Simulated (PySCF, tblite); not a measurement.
Isomers of C4H8FNSi, one GFN2-xTB conformer each. Single-point energies are computed at PBE0/pcSseg-1 (PySCF, gas phase, no added dispersion term), electronic only.

Question: Rank them by PBE0/pcSseg-1 energy, lowest first (kJ/mol).
A. `[N:1]#[C:2][CH2:3][CH2:4][C@@H:5]([F:6])[SiH3:7]` with C2–C3–C4–C5 67°, C3–C4–C5–F6 64°
B. `[CH3:1][C@H:2]([F:3])[CH2:4][SiH2:5][C:6]#[N:7]` with C1–C2–C4–Si5 169°, C2–C4–Si5–C6 174°

Answer: B (0.0), A (77.1).

GFN2-xTB itself gives, in the same order: 19.7, 0.0. GFN2-xTB puts N#CCC[C@@H](F)[SiH3] lowest instead.

Which frontier levels, dipoles and rotational constants go with these structures?

```tsv
SMILES	HOMO (eV, PBE0/pcSseg-1)	LUMO (eV)	dipole (D)	A, B, C (MHz)
C[C@H](F)C[SiH2]C#N	-9.19	-0.32	3.89	5600, 925.5, 830.1
N#CCC[C@@H](F)[SiH3]	-8.67	0.29	3.49	3919, 1062, 995.4
```

What happens when harmonic zero-point energies from GFN2-xTB frequencies are added?

| SMILES | ZPE (kJ/mol) | electronic (kJ/mol) | with ZPE (kJ/mol) |
| --- | --- | --- | --- |
| C[C@H](F)C[SiH2]C#N | 286.1 | 0.0 | 0.0 |
| N#CCC[C@@H](F)[SiH3] | 280.9 | 77.1 | 71.9 |

The zero-point energies span 5.2 kJ/mol. The order is unchanged.

Wall time of the runs with 15 atoms in the input: PBE0/pcSseg-1 NMR shielding in PySCF (2 runs), 38 to 48 s each. They ran on one thread of Arm Neoverse N1. The times give a sense of scale. The hosts were shared, so the times are rough.
